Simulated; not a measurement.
Values are calculated unless marked as measured or tabulated.
Effect of the nuclear size on neutral bohrium, [Rn] 5f14 6d5 7s2. Code: a radial shooting solver on a logarithmic mesh with Libxc functionals. Model: Dirac Kohn-Sham, exchange-only LDA, spin-unpolarised, spherical densities, finite nucleus; open shells are shared between the two j in proportion to 2j + 1; Fermi nuclear charge, rms radius 5.97 fm. The rms radius is varied about that value; shifts are against it.

rms radius (fm) = 5.2923: total energy shift (eV) -345; density at nucleus (e/bohr^3) 2.467e+07; 1s1/2 shift (meV) -126000; 2s1/2 shift (meV) -25200; 6s1/2 shift (meV) -107; 6p1/2 shift (meV) -8.65; 7s1/2 shift (meV) -9.31; 6d5/2 shift (meV) 4.19; 7p1/2 (empty) shift (meV) 0.806
rms radius (fm) = 5.5492: total energy shift (eV) -216; density at nucleus (e/bohr^3) 2.373e+07; 1s1/2 shift (meV) -78800; 2s1/2 shift (meV) -15800; 6s1/2 shift (meV) -66.9; 6p1/2 shift (meV) -5.42; 7s1/2 shift (meV) -5.82; 6d5/2 shift (meV) 2.62; 7p1/2 (empty) shift (meV) 0.504
rms radius (fm) = 5.9733: total energy shift (eV) 0; density at nucleus (e/bohr^3) 2.234e+07; 1s1/2 shift (meV) 0.000; 2s1/2 shift (meV) 0.000; 6s1/2 shift (meV) 0.000; 6p1/2 shift (meV) 0.000; 7s1/2 shift (meV) 0.000; 6d5/2 shift (meV) 0.000; 7p1/2 (empty) shift (meV) 0.000
rms radius (fm) = 6.4273: total energy shift (eV) 234; density at nucleus (e/bohr^3) 2.103e+07; 1s1/2 shift (meV) 85500; 2s1/2 shift (meV) 17100; 6s1/2 shift (meV) 72.5; 6p1/2 shift (meV) 5.92; 7s1/2 shift (meV) 6.31; 6d5/2 shift (meV) -2.84; 7p1/2 (empty) shift (meV) -0.545
rms radius (fm) = 6.7379: total energy shift (eV) 396; density at nucleus (e/bohr^3) 2.023e+07; 1s1/2 shift (meV) 145000; 2s1/2 shift (meV) 28900; 6s1/2 shift (meV) 123; 6p1/2 shift (meV) 10.0; 7s1/2 shift (meV) 10.7; 6d5/2 shift (meV) -4.81; 7p1/2 (empty) shift (meV) -0.921

Slopes of the eigenvalues against <r^2> in GHz/fm^2, as finite differences over the two radii next to the reference (eigenvalue slopes, not the field-shift constants of lines): 1s1/2 3780000, 2s1/2 756000, 6s1/2 3210, 6p1/2 261, 7s1/2 279, 6d5/2 -126, 7p1/2 (empty) -24.1.

Time and hardware: 5 timed runs behind this took 0.32 to 0.44 s of wall time each (median 0.35 s), on one thread (processor not recorded).
